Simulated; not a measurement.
Q: These are the eigenvalues of the occupied orbitals of an atom or ion with whole-number occupations (hartree). Calculated with a radial shooting solver on a logarithmic mesh with Libxc functionals: Dirac Kohn-Sham, B86b exchange with PBE correlation, spin-unpolarised, spherical densities, finite nucleus; Fermi nuclear charge, rms radius of each element as measured or else 0.836 A^(1/3) + 0.57 fm.

1s1/2: -6220.787
2s1/2: -1236.717
2p1/2: -1202.161
2p3/2: -893.7737
3s1/2: -327.2481
3p1/2: -310.6295
3p3/2: -236.8580
3d3/2: -210.7992
3d5/2: -197.4841
4s1/2: -91.23360
4p1/2: -83.24563
4p3/2: -62.62563
4d3/2: -50.13298
4d5/2: -46.64633
4f5/2: -30.20783
4f7/2: -29.20284
5s1/2: -22.83008
5p1/2: -19.36734
5p3/2: -13.70363
5d3/2: -8.65047
5d5/2: -7.82996
6s1/2: -4.20352
6p1/2: -3.06052
5f5/2: -2.04405
6p3/2: -2.04249
5f7/2: -1.89396
7s1/2: -0.82528
6d3/2: -0.81707

Which element is it, and in what charge state? The configuration may be excited. Open shells, if any, fill j = l - 1/2 first.

A: Z = 107, bohrium, charge +2: Bh2+ in [Rn] 5f14 6d4 7s1. The list shows which subshells hold electrons but not how many an open one holds; the 1s level, -6220.8 hartree, gives Z - s = 111.5 by -(Z - s)^2/2, which with screening and relativity narrows Z to a few neighbours, and the depths of the outer levels then fix element, charge and occupations together.

The run behind this took 0.21 s of wall time on one thread (processor not recorded).
